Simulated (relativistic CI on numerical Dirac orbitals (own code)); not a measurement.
What each ingredient does to the levels of Ds XCI

Base calculation: Dirac-Coulomb-Breit CI, separate exchange-only KLI orbitals for each configuration, QED by a radiative potential, unscaled Slater integrals.

CI space (outside the closed core [Ne]): 3s²3p⁶3d², 3s²3p⁵3d³, 3s3p⁶3d³, 3s²3p⁶3d4s, 3s²3p⁶3d4p, 3s²3p⁶3d4d, 3s²3p⁵3d²4s, 3s²3p⁶3d4f, 3s²3p⁶4s², 3s²3p⁵3d²4p, 3s²3p⁶4s4p, 3s²3p⁵3d²4d, 3s²3p⁵3d²4f, 3s²3p⁶3d5s, 3s3p⁶3d²4s, 3s²3p⁶3d5p, 3s²3p⁶4p4d, 3s²3p⁶3d5d, 3s²3p⁶3d5f, 3s²3p⁶3d5g, 3s3p⁶3d²4p, 3p⁶3d⁴, 3p⁵3d⁵, 3p⁵3d⁴4s, 3s²3p⁶4s4d, 3s²3p⁵4s²4d, 3s²3p⁶4p², 3s²3p⁵4s4p², 3p⁶3d³4s, 3p⁵3d³4s², 3s²3p⁶4d², 3s²3p⁵4s4d². Double excitations out of closed p, d and f shells are left out; levels of such configurations are missing from the list, as are those of other unlisted configurations, and high levels can miss mixing partners. These lack a partner that the ground configuration has and come out too high: 3s²3p⁵3d²4p, 3s²3p⁵3d²4d, 3s²3p⁵3d²4f.

The lowest level and the first level of each name with at least 55 % of one term (blank where a level has no safe partner in the second run):

| Level | Base (eV) | Shift (eV) |
| --- | --- | --- |
| 3s²3p⁶3d² ³F2 | 0.00 | 0.00 |
| 3s²3p⁶3d² ³P0 | 43.75 | -4.04 |
| 3s²3p⁶3d² ³F3 | 469.90 | +8.37 |
| 3s²3p⁶3d² ¹G4 | 491.79 | +11.48 |
| 3s²3p⁶3d² ³P1 | 498.27 | +4.40 |
| 3s²3p⁶3d² ³F4 | 952.62 | +17.37 |
| 3s²3p⁶3d² ¹S0 | 1010.79 | +10.27 |
| 3s²3p⁵3d³ ³I°7 | 1413.02 | +30.08 |

At this charge energies of transitions that change n are usually good to better than 1 %, and those within a shell (Δn = 0) to a few per cent.

Task: One thing was changed in a second run, which moved the levels as shown. Which?
A. configuration mixing switched off
B. QED terms removed
C. P86 correlation estimate
D. Breit term removed
E. one mean potential for all configurations

Result: D. Breit term removed. The Breit term mainly narrows fine-structure intervals, so removing it widens them.

LS names give the leading component of a level, which can be under half, so a name can repeat, a term be missing and a line seem to break the LS rules.

Of two timed runs behind this, the shorter took 1.5 s of wall time and the longer 3 s, on one thread of Intel Xeon 6975P-C (Granite Rapids). The hosts were shared, so the times are rough.
